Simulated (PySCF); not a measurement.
## Spin states and ions at one geometry of Ra(BH4)2

PySCF 2.14.0, RKS B3LYP, Ra CRENBL with ECP78, B def2-SVP, H def2-SVP; non-relativistic Hamiltonian with scalar-relativistic core potentials where named; density fitting; no spin-orbit coupling; singlets restricted, open shells unrestricted. The geometry is relaxed for charge 0, singlet, vacuum:

```xyz
11

Ra    0.0000    0.0000    0.0000
B     0.0000    0.0000    2.9060
H     0.0000    0.0000    4.1180
H     1.0105    0.5834    2.4391
H    -1.0105    0.5834    2.4391
H     0.0000   -1.1668    2.4391
B     0.0000    0.0000   -2.9060
H     0.0000    0.0000   -4.1180
H     1.0105   -0.5834   -2.4391
H    -1.0105   -0.5834   -2.4391
H     0.0000    1.1668   -2.4391
```

Energies count from the relaxed state; an electron taken off or put on is at rest in vacuum. Charges and spins are Mulliken's.

```csv
state,energy (eV),spin squared,charge on Ra1 (e),spin on Ra1 (e),dipole about the centre of mass (D)
"charge 0, singlet, vacuum",0.00,0.00,1.23,0.00,0.00
"charge +1, doublet, vacuum",9.72,0.76,1.44,0.01,0.00
"charge -1, doublet, vacuum",-1.07,0.75,0.28,1.01,0.00
```

Q: What does the state charge 0, triplet, vacuum give?

A: energy (eV) 4.94, spin squared 2.01, charge on Ra1 (e) 0.53, spin on Ra1 (e) 1.02, dipole about the centre of mass (D) 0.00.

With an electron taken off (doublet) the charges change, summed by element, by Ra +0.21 e, B -0.01 e, H +0.80 e. The vertical ionisation energy is 9.72 eV, against −ε(HOMO) = 7.71 eV of the relaxed state. The level lies 2.0 eV too high, as is usual for semilocal functionals and global hybrids, which keep a self-interaction error.

With an electron put on (doublet) the charges change, summed by element, by Ra -0.95 e, B +0.03 e, H -0.08 e. The vertical electron affinity is 1.07 eV, against −ε(LUMO) = 2.43 eV of the relaxed state. The basis has no diffuse functions, which an added electron needs. The added electron's level lies above zero.

Open shells may have lower solutions than those found.

No frequency check is given that shows the relaxed geometry to be a minimum.

Time and hardware: 6 timed runs behind this (inputs of 11 atoms) needed 5.2 to 94 s of wall time each (median 17 s), on 2 threads of AMD EPYC 7R43 (Zen 3). The hosts were shared with other jobs, which can slow a run.
